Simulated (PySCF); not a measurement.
Geometry (Å), atoms numbered from 1 in this order:
```xyz
37

Ga    0.0238   -0.2130   -0.8855
C     0.1060   -0.1048    1.2341
N     1.0338   -0.6668    2.0422
C     2.1922   -1.4031    1.5814
C     0.7441   -0.4442    3.3703
C    -0.4088    0.2731    3.3972
N    -0.7783    0.4647    2.0837
C    -1.9927    1.1427    1.6844
H     3.0542   -0.7350    1.4449
H     2.4428   -2.1796    2.3156
H     1.9611   -1.8733    0.6201
H     1.3720   -0.8131    4.1768
H    -0.9932    0.6518    4.2311
H    -2.0077    1.2105    0.5921
H    -2.8720    0.5767    2.0229
H    -2.0196    2.1546    2.1120
C     1.9357   -0.2961   -1.5440
C     2.0488    0.1251   -3.0073
H     2.3407   -1.3186   -1.4324
H     2.5843    0.3511   -0.9248
H     3.0793    0.0584   -3.4006
H     1.4177   -0.5008   -3.6610
H     1.7162    1.1654   -3.1578
C    -0.8311    1.4992   -1.5358
C    -0.1521    2.7704   -1.0354
H    -1.9211    1.5415   -1.3550
H    -0.7451    1.4496   -2.6365
H    -0.5725    3.6970   -1.4667
H    -0.2176    2.8740    0.0625
H     0.9246    2.7670   -1.2744
C    -1.0629   -1.8880   -1.1563
C    -2.4387   -1.8736   -0.4988
H    -0.4845   -2.7603   -0.8003
H    -1.1706   -2.0385   -2.2457
H    -3.0327   -2.7841   -0.6979
H    -2.3645   -1.7840    0.5999
H    -3.0460   -1.0192   -0.8441
```

Geometry: PBE0-D3(BJ)/def2-SVP; GIAO shifts from PySCF, gas phase, non-relativistic, averaged over equivalent atoms.

At B3LYP/pcSseg-1 (pcSseg-2 on Ga) (399 basis functions):
```json
{"atoms": "Ga1", "δ (ppm)": "393.4"}
{"atoms": "C2", "δ (ppm)": "195.0"}
{"atoms": "C5/C6", "δ (ppm)": "126.7"}
{"atoms": "C4/C8", "δ (ppm)": "38.1"}
{"atoms": "C18/C25/C32", "δ (ppm)": "14.8"}
{"atoms": "C17/C24/C31", "δ (ppm)": "5.0"}
{"atoms": "N3/N7", "δ (ppm)": "215.3"}
{"atoms": "H12/H13", "δ (ppm)": "6.76"}
{"atoms": "H9/H10/H11/H14/H15/H16", "δ (ppm)": "3.86"}
{"atoms": "H21/H22/H23/H28/H29/H30/H35/H36/H37", "δ (ppm)": "1.06"}
{"atoms": "H19/H20/H26/H27/H33/H34", "δ (ppm)": "0.21"}
```

Shifts are taken against calculated references (same method and geometry level): 71Ga (1798.95 ppm) against [Ga(H2O)6]3+; TMS for 13C (179.24 ppm) and 1H (31.38 ppm); 15N (263.54 ppm) against NH3.

Q: Estimate the result of repeating the calculation with PBE0/pcSseg-1 (pcSseg-2 on Ga).

A: 
```json
{"atoms": "Ga1", "δ at PBE0/pcSseg-1 (pcSseg-2 on Ga)": "381.6", "change": "-11.8"}
{"atoms": "C2", "δ at PBE0/pcSseg-1 (pcSseg-2 on Ga)": "192.3", "change": "-2.7"}
{"atoms": "C5/C6", "δ at PBE0/pcSseg-1 (pcSseg-2 on Ga)": "126.3", "change": "-0.4"}
{"atoms": "C4/C8", "δ at PBE0/pcSseg-1 (pcSseg-2 on Ga)": "37.9", "change": "-0.2"}
{"atoms": "C18/C25/C32", "δ at PBE0/pcSseg-1 (pcSseg-2 on Ga)": "14.0", "change": "-0.8"}
{"atoms": "C17/C24/C31", "δ at PBE0/pcSseg-1 (pcSseg-2 on Ga)": "3.2", "change": "-1.8"}
{"atoms": "N3/N7", "δ at PBE0/pcSseg-1 (pcSseg-2 on Ga)": "210.8", "change": "-4.5"}
{"atoms": "H12/H13", "δ at PBE0/pcSseg-1 (pcSseg-2 on Ga)": "6.84", "change": "+0.08"}
{"atoms": "H9/H10/H11/H14/H15/H16", "δ at PBE0/pcSseg-1 (pcSseg-2 on Ga)": "3.87", "change": "+0.01"}
{"atoms": "H21/H22/H23/H28/H29/H30/H35/H36/H37", "δ at PBE0/pcSseg-1 (pcSseg-2 on Ga)": "1.03", "change": "-0.03"}
{"atoms": "H19/H20/H26/H27/H33/H34", "δ at PBE0/pcSseg-1 (pcSseg-2 on Ga)": "0.17", "change": "-0.04"}
```

δ = σ(ref) − σ, references computed at the same level: 71Ga (1817.03 ppm) vs [Ga(H2O)6]3+; 13C (184.41 ppm) and 1H (31.27 ppm) vs TMS; 15N (265.67 ppm) vs NH3.

The largest change is at Ga1 (Ga bonded to 4 C). Cost: 399 basis functions. The order of the carbon signals is the same at both levels.

Relativistic effects, spin–orbit coupling among them, are left out; they matter for Ga and for the light atoms bonded to it. The averaged H atoms aren't alike in the static structure (σ from 26 to 28 ppm); the average presumes fast exchange among these sites. Experimental scales use liquid or dissolved standards, which lie at an offset from isolated NH3 (liquid NH3: subtract about 20 ppm). Unscaled 15N shifts of sp2 nitrogen come out 20 to 40 ppm too high even then.

Wall-clock times with 37 atoms in the input: B3LYP/pcSseg-1 Ga:pcSseg-2 NMR shielding, 2 min; PBE0/pcSseg-1 Ga:pcSseg-2 NMR shielding, 2.2 min. They ran on 2 threads of Intel Xeon 6975P-C. This isn't a like-for-like benchmark. The hosts were shared, so the times are rough.
